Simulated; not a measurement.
Coupled-cluster diagnostics for the cluster Zr2N2.

Geometry of the singlet (PBE0-D4/def2-TZVP):

Cartesian coordinates in Å:
```
Zr -0.3876 0.9872 0.8707
Zr 0.3881 -0.9867 -0.8711
N -0.9210 0.3875 -0.8493
N 0.9205 -0.3880 0.8496
```

In the def2 sets Zr takes a core potential; there is no spin–orbit coupling. Correlated methods freeze 2 core orbitals; core or outer-core shells of Zr are correlated, in sets that lack core-valence functions. At PBE0-D4/def2-TZVP a triplet of charge 0 lies 0.22 eV below the restricted singlet, each at its own geometry. The structure comes from a short search, and lower isomers may exist.

Q: Estimate the CCSD(T) correlation energy, the shares of MP2 and (T), T1 and the reference's ⟨S²⟩ for: charge 0, singlet, own geometry in def2-TZVPP; and the rough time on 4 threads of Arm Neoverse V1 on a shared host.

A: 
```csv
state,basis,correlation (eV),MP2 share (%),(T) share (%),T1,⟨S²⟩ (pure),wall time,remarks
"charge 0, singlet, own geometry",def2-TZVPP,-32.644,100.6,7.7,0.036,0.00 (0.00),69 s,"flagged by the program, restricted SCF unstable"
```
Customary marks for T1 are 0.02 (closed shells), 0.045 (open shells) and about 0.05 (3d metals). T1 exceeds 0.02 in 1 of 1 rows and 0.045 in 0; the higher it lies, the less the single-reference result can be trusted.
